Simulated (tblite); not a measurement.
Record of a relaxation.

Compound: C2H8F4OSi3.
Numbering: `[F:1][CH:2]([F:3])[O:4][C:5]([F:6])([F:7])[SiH2:8][SiH2:9][SiH3:10]` (hydrogens: H11 on C2; H12, H13 on Si8; H14, H15 on Si9; H16, H17, H18 on Si10)

Computed with GFN2-xTB (tblite), gas phase: L-BFGS steps from a force-field or distance-geometry start until the largest atomic force falls under 0.01 eV/Å. 10 of its 143 geometries are shown.

Step 0: E = -994.0062 eV, largest atomic force 3.135 eV/Å
```
atom  x, y, z in Å  |  force x, y, z in eV/Å
F1     -3.492   -0.357    2.442    0.262   0.353  -0.568
C2     -2.829    0.097    1.347    0.008  -1.808   0.434
F3     -3.720    0.203    0.360   -0.296   0.298   0.119
O4     -1.913   -0.908    0.993    0.333   1.316  -0.381
C5     -0.860   -0.360    0.247   -1.760  -0.007   0.925
F6     -0.170    0.456    1.077    0.206   0.588   0.157
F7     -1.398    0.456   -0.712    0.231   0.175   0.139
Si8     0.327   -1.526   -0.561    1.305  -2.572  -1.229
Si9     1.645   -0.320   -1.998   -0.063   0.280  -0.497
Si10    2.455    1.462   -0.804    0.328   0.609   0.167
H11    -2.381    1.063    1.588    0.052   0.139  -0.081
H12    -0.376   -2.604   -1.342   -0.035   0.520   0.638
H13     1.186   -2.228    0.440   -0.575   0.342  -0.053
H14     0.855    0.148   -3.178    0.265  -0.227   0.240
H15     2.748   -1.158   -2.514   -0.271   0.028   0.007
H16     3.393    2.268   -1.625   -0.202  -0.100   0.299
H17     1.342    2.342   -0.368    0.371  -0.144  -0.072
H18     3.180    0.973    0.397   -0.159   0.210  -0.244
```

Step 16: E = -994.4735 eV, largest atomic force 0.132 eV/Å
```
atom  x, y, z in Å  |  force x, y, z in eV/Å
F1     -3.389   -0.471    2.431    0.022  -0.008  -0.056
C2     -2.820    0.028    1.328    0.040  -0.034  -0.028
F3     -3.809    0.189    0.426   -0.027   0.001   0.090
O4     -1.897   -0.876    0.862   -0.032  -0.008  -0.064
C5     -0.831   -0.353    0.191   -0.015   0.060   0.022
F6     -0.117    0.450    1.050    0.054   0.092   0.041
F7     -1.269    0.533   -0.761   -0.018   0.067   0.013
Si8     0.344   -1.663   -0.633   -0.073  -0.094   0.058
Si9     1.649   -0.294   -1.987    0.020   0.017  -0.051
Si10    2.493    1.539   -0.814    0.032   0.078   0.068
H11    -2.401    1.023    1.565   -0.002  -0.087  -0.049
H12    -0.608   -2.663   -1.119   -0.001   0.010  -0.032
H13     0.981   -2.257    0.547    0.009   0.009  -0.011
H14     0.887    0.094   -3.187   -0.055   0.023   0.053
H15     2.695   -1.151   -2.566    0.067  -0.043   0.043
H16     3.445    2.367   -1.562   -0.008  -0.051  -0.066
H17     1.435    2.442   -0.363   -0.024  -0.008  -0.037
H18     3.202    1.070    0.380    0.012  -0.024   0.008
```

Step 32: E = -994.4985 eV, largest atomic force 0.078 eV/Å
```
atom  x, y, z in Å  |  force x, y, z in eV/Å
F1     -3.299   -0.557    2.436    0.004  -0.019  -0.042
C2     -2.822   -0.009    1.310   -0.010   0.017  -0.005
F3     -3.879    0.153    0.490   -0.045  -0.023   0.029
O4     -1.911   -0.864    0.749   -0.025  -0.004   0.051
C5     -0.817   -0.302    0.164   -0.058  -0.011   0.025
F6     -0.135    0.454    1.089    0.003   0.010  -0.003
F7     -1.213    0.633   -0.761    0.011   0.037   0.026
Si8     0.325   -1.657   -0.629   -0.011  -0.005   0.018
Si9     1.667   -0.306   -1.952    0.027   0.004  -0.073
Si10    2.514    1.547   -0.811   -0.024  -0.042  -0.036
H11    -2.417    0.987    1.548    0.029   0.002  -0.012
H12    -0.659   -2.622   -1.123    0.019   0.002  -0.010
H13     0.928   -2.247    0.569   -0.005  -0.025   0.005
H14     0.866    0.092   -3.125    0.044  -0.011   0.011
H15     2.721   -1.168   -2.515   -0.008   0.003   0.000
H16     3.455    2.306   -1.638    0.021   0.018   0.005
H17     1.445    2.456   -0.407    0.003   0.032  -0.005
H18     3.221    1.109    0.394    0.027   0.015   0.016
```

Step 47: E = -994.5080 eV, largest atomic force 0.052 eV/Å
```
atom  x, y, z in Å  |  force x, y, z in eV/Å
F1     -3.254   -0.600    2.469   -0.026  -0.011  -0.004
C2     -2.863   -0.033    1.319    0.006  -0.007   0.019
F3     -3.973    0.096    0.568    0.012  -0.020   0.015
O4     -1.961   -0.856    0.701    0.003   0.032  -0.034
C5     -0.840   -0.280    0.183    0.022   0.001   0.007
F6     -0.179    0.417    1.167    0.019  -0.027  -0.007
F7     -1.186    0.715   -0.701   -0.028  -0.040   0.019
Si8     0.312   -1.624   -0.627    0.005   0.018  -0.012
Si9     1.707   -0.316   -1.952   -0.016  -0.016   0.018
Si10    2.551    1.557   -0.843    0.001  -0.017  -0.028
H11    -2.473    0.973    1.539    0.003   0.020  -0.023
H12    -0.648   -2.579   -1.180   -0.035   0.022  -0.007
H13     0.868   -2.262    0.569    0.017   0.011   0.005
H14     0.943    0.068   -3.151   -0.008   0.012  -0.010
H15     2.745   -1.210   -2.496    0.003   0.005   0.045
H16     3.505    2.289   -1.681    0.012   0.014   0.005
H17     1.483    2.485   -0.479    0.008   0.004  -0.003
H18     3.253    1.166    0.383    0.001   0.000  -0.004
```

Step 63: E = -994.5130 eV, largest atomic force 0.038 eV/Å
```
atom  x, y, z in Å  |  force x, y, z in eV/Å
F1     -3.230   -0.617    2.501    0.023  -0.002  -0.007
C2     -2.891   -0.058    1.330    0.005   0.002  -0.017
F3     -4.028    0.022    0.615   -0.023   0.004  -0.011
O4     -1.988   -0.860    0.685    0.027   0.004   0.000
C5     -0.856   -0.273    0.204    0.024  -0.002   0.004
F6     -0.195    0.372    1.221   -0.005   0.004  -0.005
F7     -1.185    0.759   -0.642   -0.019  -0.024   0.021
Si8     0.285   -1.600   -0.645   -0.005   0.035  -0.008
Si9     1.721   -0.313   -1.945   -0.002  -0.010   0.037
Si10    2.586    1.574   -0.880    0.006   0.002  -0.004
H11    -2.523    0.964    1.517   -0.011   0.012   0.014
H12    -0.699   -2.516   -1.221   -0.006  -0.007   0.000
H13     0.849   -2.262    0.535   -0.005  -0.016  -0.004
H14     1.008    0.047   -3.182   -0.003   0.001  -0.019
H15     2.771   -1.240   -2.405    0.009   0.003  -0.006
H16     3.561    2.289   -1.710   -0.012  -0.011  -0.010
H17     1.526    2.522   -0.544    0.006   0.002   0.008
H18     3.279    1.195    0.355   -0.011   0.003   0.008
```

Step 79: E = -994.5144 eV, largest atomic force 0.014 eV/Å
```
atom  x, y, z in Å  |  force x, y, z in eV/Å
F1     -3.219   -0.616    2.513    0.006  -0.004  -0.003
C2     -2.896   -0.065    1.333    0.003  -0.001   0.004
F3     -4.037   -0.015    0.622    0.010   0.007   0.006
O4     -1.982   -0.860    0.695    0.005   0.002   0.010
C5     -0.853   -0.266    0.214    0.000   0.001  -0.003
F6     -0.191    0.377    1.230   -0.006  -0.001  -0.004
F7     -1.193    0.768   -0.625    0.001  -0.003  -0.002
Si8     0.273   -1.591   -0.654   -0.002  -0.005   0.001
Si9     1.727   -0.314   -1.938    0.001  -0.001  -0.003
Si10    2.592    1.579   -0.885   -0.004   0.003   0.007
H11    -2.547    0.965    1.509   -0.008  -0.002  -0.011
H12    -0.725   -2.490   -1.237    0.001   0.006  -0.006
H13     0.831   -2.285    0.511   -0.008   0.001  -0.001
H14     1.039    0.036   -3.194    0.000  -0.004   0.005
H15     2.787   -1.240   -2.375   -0.002  -0.003  -0.001
H16     3.565    2.272   -1.735    0.002  -0.001   0.008
H17     1.544    2.541   -0.552   -0.008   0.003  -0.006
H18     3.276    1.210    0.357    0.009   0.003  -0.003
```

Step 95: E = -994.5151 eV, largest atomic force 0.011 eV/Å
```
atom  x, y, z in Å  |  force x, y, z in eV/Å
F1     -3.200   -0.602    2.534    0.001  -0.001   0.003
C2     -2.889   -0.069    1.343    0.001   0.005   0.001
F3     -4.034   -0.049    0.635   -0.004   0.002   0.008
O4     -1.967   -0.863    0.716   -0.004  -0.004   0.000
C5     -0.852   -0.263    0.214   -0.001  -0.005  -0.004
F6     -0.181    0.394    1.216   -0.001   0.002   0.000
F7     -1.211    0.761   -0.628   -0.001  -0.003  -0.004
Si8     0.264   -1.591   -0.661    0.002  -0.008  -0.004
Si9     1.738   -0.319   -1.925    0.005   0.000  -0.010
Si10    2.594    1.585   -0.884   -0.004   0.001   0.003
H11    -2.555    0.969    1.496    0.000   0.006   0.003
H12    -0.743   -2.452   -1.285    0.002   0.000   0.005
H13     0.784   -2.320    0.499   -0.002   0.003  -0.008
H14     1.058    0.022   -3.188    0.003   0.003   0.003
H15     2.798   -1.248   -2.353    0.008  -0.005   0.003
H16     3.571    2.274   -1.733    0.000  -0.001   0.000
H17     1.537    2.544   -0.571   -0.002   0.003   0.002
H18     3.277    1.234    0.364   -0.002   0.001   0.000
```

Step 110: E = -994.5163 eV, largest atomic force 0.020 eV/Å
```
atom  x, y, z in Å  |  force x, y, z in eV/Å
F1     -3.135   -0.568    2.586    0.007   0.002  -0.003
C2     -2.873   -0.062    1.370    0.004  -0.002   0.000
F3     -4.043   -0.068    0.706    0.006  -0.002   0.001
O4     -1.967   -0.864    0.730    0.001  -0.002   0.000
C5     -0.867   -0.271    0.186   -0.005   0.003   0.001
F6     -0.178    0.416    1.156    0.007  -0.004   0.002
F7     -1.253    0.729   -0.673   -0.003   0.005  -0.002
Si8     0.243   -1.602   -0.693    0.003   0.013  -0.005
Si9     1.765   -0.331   -1.904   -0.004   0.004  -0.006
Si10    2.585    1.593   -0.870   -0.002  -0.003   0.003
H11    -2.543    0.983    1.486    0.004  -0.003  -0.002
H12    -0.773   -2.426   -1.351    0.008  -0.007   0.001
H13     0.738   -2.369    0.453   -0.014   0.007   0.006
H14     1.125    0.009   -3.187   -0.006  -0.002  -0.019
H15     2.836   -1.263   -2.299    0.001   0.003   0.013
H16     3.566    2.281   -1.715   -0.003  -0.006   0.002
H17     1.513    2.547   -0.588   -0.002  -0.003   0.001
H18     3.253    1.270    0.393   -0.001  -0.003   0.006
```

Step 126: E = -994.5177 eV, largest atomic force 0.014 eV/Å
```
atom  x, y, z in Å  |  force x, y, z in eV/Å
F1     -3.023   -0.531    2.646   -0.002  -0.004   0.011
C2     -2.844   -0.057    1.402    0.006   0.004   0.000
F3     -4.051   -0.101    0.811   -0.010  -0.004  -0.004
O4     -1.965   -0.863    0.730    0.003   0.000  -0.005
C5     -0.889   -0.270    0.143    0.005  -0.002  -0.003
F6     -0.171    0.431    1.082    0.001   0.008   0.003
F7     -1.308    0.716   -0.715    0.000   0.007   0.001
Si8     0.211   -1.604   -0.741    0.002  -0.005   0.000
Si9     1.787   -0.340   -1.889    0.006   0.002  -0.005
Si10    2.563    1.601   -0.851    0.000  -0.008  -0.001
H11    -2.525    0.995    1.469   -0.001   0.004  -0.001
H12    -0.798   -2.405   -1.436    0.006   0.012   0.003
H13     0.654   -2.394    0.411    0.006   0.000  -0.004
H14     1.218   -0.029   -3.213   -0.003  -0.004   0.000
H15     2.883   -1.274   -2.204   -0.002  -0.001   0.003
H16     3.562    2.280   -1.684   -0.011   0.002   0.005
H17     1.481    2.551   -0.604   -0.002   0.000  -0.008
H18     3.206    1.301    0.430   -0.003  -0.012   0.005
```

Step 142: E = -994.5184 eV, largest atomic force 0.008 eV/Å
```
atom  x, y, z in Å  |  force x, y, z in eV/Å
F1     -2.968   -0.516    2.669    0.001   0.003  -0.006
C2     -2.831   -0.056    1.415   -0.005   0.001   0.001
F3     -4.053   -0.130    0.858    0.005  -0.003   0.002
O4     -1.957   -0.854    0.728   -0.003   0.001   0.005
C5     -0.887   -0.257    0.131    0.000   0.000   0.000
F6     -0.168    0.453    1.062    0.002  -0.001   0.002
F7     -1.318    0.723   -0.729    0.000   0.005   0.004
Si8     0.205   -1.595   -0.757   -0.002  -0.003  -0.002
Si9     1.801   -0.348   -1.895   -0.001  -0.005  -0.006
Si10    2.546    1.597   -0.845   -0.001  -0.001   0.001
H11    -2.531    1.003    1.460    0.004  -0.004  -0.005
H12    -0.813   -2.373   -1.467    0.000   0.000   0.001
H13     0.631   -2.404    0.387    0.001   0.004  -0.002
H14     1.261   -0.063   -3.236    0.003   0.003   0.006
H15     2.905   -1.286   -2.168    0.001   0.000  -0.003
H16     3.557    2.288   -1.652    0.000  -0.002   0.001
H17     1.454    2.542   -0.620   -0.003  -0.001  -0.002
H18     3.158    1.285    0.448   -0.001   0.004   0.004
```

Problem. Summarise the path.

Solution. The energy falls by 49.42 kJ/mol from step 0 to step 142; nine tenths of that is first reached at step 15. It falls at every step. The largest force goes from 3.135 to 0.008 eV/Å. Among the bonds C5–Si8 changes most, from 1.850 to 1.942 Å; the atoms move by 0.366 Å rms after alignment.

What follows is the cost of the whole relaxation. Time: 2.5 s wall. Hardware: Arm Neoverse N1, one thread, shared host.
